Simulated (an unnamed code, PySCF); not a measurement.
H₃AlF₂S, singlet, geometry from GFN2-xTB (such geometries of metal compounds can be far from the true shape), with bond 7-5 at 1.4 times its length. Base run: CASSCF(6,4)/6-31G (PySCF).

Input for PySCF:
```python
from pyscf import gto, scf, mcscf
import numpy

mol = gto.M(
    atom='''
Al    0.299229   -0.607966   -0.635772
H    -0.212924   -2.015694   -0.686163
F     1.738864   -0.319848    0.138334
F    -0.227453    0.496343   -1.749853
S    -1.039392    0.402439    1.279795
H    -0.005410    0.283263    2.110709
H    -0.485928    2.090949    0.702505
''',
    basis='6-31g',
    charge=0,
    spin=0,
    verbose=4,
)

mf = scf.RHF(mol)
mf.kernel()
mc = mcscf.CASSCF(mf, 4, 6)
mc.fix_spin_(ss=0.0)
mc.kernel()
occ = numpy.linalg.eigvalsh(mc.fcisolver.make_rdm1(mc.ci, mc.ncas, mc.nelecas))[::-1]
ss = mc.fcisolver.spin_square(mc.ci, mc.ncas, mc.nelecas)[0]
print('natural occupations', occ.round(4), ' <S^2>', round(ss, 4))
```

Programs used: unnamed code, PySCF; a row that names a program was run with it.

Variants of this job, named by their change:

| change | ΔE vs base (kcal/mol) | natural occupations | <S^2> of the state | outcome |
|---|---|---|---|---|
| base | 0.000 | 2.00 2.00 1.88 0.12 | 0.00 | converged |
| active space = 10 electrons, 8 orbitals | -22.08 | 2.00 2.00 1.98 1.97 1.88 0.12 0.03 0.02 | 0.00 | converged |
| solver = newton | 0.000 | 2.00 2.00 1.88 0.12 | 0.00 | converged |
| code = unnamed; correction = SC-NEVPT2, all electrons | -209.1 | - | - | converged |
| active space = 2 electrons, 4 orbitals | 13.12 | 1.98 0.02 0.00 0.00 | 0.00 | converged |
| start = MP2 natural orbitals | - | - | - | not converged |
| orbitals = fixed (CASCI); correction = SC-NEVPT2 | [?] | 2.00 2.00 1.93 0.07 | 0.00 | converged |
| correction = SC-NEVPT2 | -209.0 | 2.00 2.00 1.88 0.12 | 0.00 | converged |
| orbitals = fixed (CASCI) | [?] | 2.00 2.00 1.93 0.07 | 0.00 | converged |
| fix_spin_ = off | 0.000 | 2.00 2.00 1.88 0.12 | 0.00 | converged |
| state_average = 2 states | [?] | - | - | converged |

Task: Fill in the missing entries.

Result: 
- orbitals = fixed (CASCI); correction = SC-NEVPT2, ΔE vs base (kcal/mol): -207.9
- orbitals = fixed (CASCI), ΔE vs base (kcal/mol): 10.77
- state_average = 2 states, ΔE vs base (kcal/mol): 2.03

Active orbitals are taken around the Fermi level unless the row says otherwise; CASSCF can end in different local minima, and two programs can end on different orbitals. State-averaged rows give the lowest state.
